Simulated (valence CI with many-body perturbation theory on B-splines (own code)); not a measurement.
At51+: what each term of the Hamiltonian does

Calculated by configuration interaction combined with many-body perturbation theory (CI+MBPT): six valence electrons over a frozen Dirac-Fock core [Ar] 3d10, radial functions for each j: 9 s, 9 p, 8 d, 6 f, 3 g, 1 h, with the one-electron correlation potential Σ1, the two-electron term Σ2, the three-electron term Σ3, Breit, model QED; selected CI, second order for the rest, scaled by the run's own slope (own B-spline code, finite nucleus).

The last digits are not significant, and no measured levels were compared; by estimate large intervals hold to a few tenths of a per cent, small ones and those within an open d or f shell to about a per cent. Among the levels kept, up to 630 cm⁻¹ of a level comes from second order outside the variational space, and about a tenth of that is noise between levels of different J, which matters for small intervals.

Each rung adds one term. CI alone is the Dirac-Coulomb CI over the frozen core; QED comes last and gives the full result, which names the levels. Energies are above (4s^2 4p1/2^2 4p3/2^2) J=2 on the same rung, in eV.

Levels are named by their leading jj configuration (3d3/2^4 stands for four electrons in 3d with j = 3/2), which in mixed levels can hold well under half, so a name can repeat and another be missing. Letters in brackets count levels of one name in rising energy.

```
                             Level  CI alone
        (4s^2 4p1/2^2 4p3/2^2) J=0     10.97
    (4s^2 4p1/2^2 4p3/2 4d3/2) J=2    194.76
          (4s^2 4p1/2 4p3/2^3) J=1    197.71
    (4s^2 4p1/2^2 4p3/2 4d3/2) J=0    198.35
    (4s^2 4p1/2^2 4p3/2 4d3/2) J=1    199.20
    (4s^2 4p1/2^2 4p3/2 4d3/2) J=3    199.83
          (4s^2 4p1/2 4p3/2^3) J=2    203.22
    (4s^2 4p1/2^2 4p3/2 4d5/2) J=4    239.10
    (4s^2 4p1/2^2 4p3/2 4d5/2) J=2    243.39
    (4s^2 4p1/2^2 4p3/2 4d5/2) J=3    257.06
    (4s^2 4p1/2^2 4p3/2 4d5/2) J=1    261.56
          (4s 4p1/2^2 4p3/2^3) J=2    332.08
          (4s 4p1/2^2 4p3/2^3) J=1    347.58
(4s^2 4p1/2 4p3/2^2 4d3/2) J=2 [a]    386.95
(4s^2 4p1/2 4p3/2^2 4d3/2) J=1 [a]    387.02
    (4s^2 4p1/2 4p3/2^2 4d3/2) J=0    387.68
```

Question: What do these energies become with core correlation, Breit and QED?

Answer: (4s^2 4p1/2^2 4p3/2^2) J=0 10.88 (-0.092); (4s^2 4p1/2^2 4p3/2 4d3/2) J=2 193.36 (-1.403); (4s^2 4p1/2 4p3/2^3) J=1 196.52 (-1.192); (4s^2 4p1/2^2 4p3/2 4d3/2) J=0 197.01 (-1.339); (4s^2 4p1/2^2 4p3/2 4d3/2) J=1 197.70 (-1.498); (4s^2 4p1/2^2 4p3/2 4d3/2) J=3 198.29 (-1.541); (4s^2 4p1/2 4p3/2^3) J=2 201.86 (-1.358); (4s^2 4p1/2^2 4p3/2 4d5/2) J=4 237.02 (-2.079); (4s^2 4p1/2^2 4p3/2 4d5/2) J=2 241.17 (-2.218); (4s^2 4p1/2^2 4p3/2 4d5/2) J=3 254.19 (-2.869); (4s^2 4p1/2^2 4p3/2 4d5/2) J=1 258.95 (-2.611); (4s 4p1/2^2 4p3/2^3) J=2 329.87 (-2.204); (4s 4p1/2^2 4p3/2^3) J=1 344.97 (-2.605); (4s^2 4p1/2 4p3/2^2 4d3/2) J=2 [a] 384.35 (-2.593); (4s^2 4p1/2 4p3/2^2 4d3/2) J=1 [a] 384.40 (-2.614); (4s^2 4p1/2 4p3/2^2 4d3/2) J=0 385.08 (-2.608).

Question: How does the ionisation energy move along the ladder, and which term matters most?

Answer: CI alone 2980.0, + Σ1 2981.6, + Σ2 2982.2, + Σ3 2981.6, + Breit 2979.2, + QED 2978.9 eV. The largest step is Breit, -2.5 eV. NIST lists 2977 ± 4 eV (theoretical).

Time and hardware: the run behind this took 16 min on one thread of Intel Xeon at 2.3 GHz. The host was shared, so the time is rough.
